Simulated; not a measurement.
Ideal-gas functions of B2HIOZn, SMILES `I[B]1O[BH][Zn]1` at 600 K and 1 bar, from a frequency run at PBE0-D4/def2-TZVP.

Molar mass 230.93 g/mol, point group Cs (symmetry number 1), electronic degeneracy 1, moments of inertia 85.744, 845.256, 930.999 u Å². Harmonic wavenumbers (cm⁻¹, unscaled): 117, 132, 232, 334, 374, 509, 686, 724, 928, 1104, 1145, 2635.

Use S(trans) = R[1.5 ln M + 2.5 ln T − 1.1517]; rotational temperatures θ = 24.2544 K / I; S(rot) = R[ln(√π/σ · √(T³/θAθBθC)) + 1.5]; for each mode x = 1.438777 ν̃/T, S = R[x/(eˣ − 1) − ln(1 − e⁻ˣ)] and H = RT x/(eˣ − 1); 1 cm⁻¹ = 0.0119627 kJ/mol; R = 8.31446 J/(mol·K).

By hand: the entropy, in J/(mol·K).

Translation 191.3. Rotation: θ = 0.2829, 0.0287, 0.0261 K, giving 132.2. Vibration, mode by mode: 18.91, 17.91, 13.30, 10.38, 9.49, 7.15, 5.05, 4.70, 3.19, 2.29, 2.12, 0.11, in all 94.6. Electronic 0.0. Sum 418.1 J/(mol·K).

By hand: H − E and G − E in kJ/mol, counted from the electronic energy.

Zero-point energy ½ × 8920 × 0.0119627 = 53.4; thermal vibration 28.3; translation, rotation and pV give 4 RT = 20.0. H − E = 101.7 kJ/mol, and G − E = 101.7 − 600 × 418.1/1000 = -149.2 kJ/mol.

Vibration gives 23 % of the entropy, 36.8 J/(mol·K) of it from the modes under 150 cm⁻¹: soft modes count most, and the harmonic formula is weakest for them.

Wall-clock times of runs on this molecule (6 atoms): PBE0-D4/def2-TZVP relaxation, 29 s; PBE0-D4/def2-TZVP vibrational analysis, 91 s. They ran on 4 threads of Intel Xeon at 2.6 GHz. The hosts were shared, and the program was a development build.
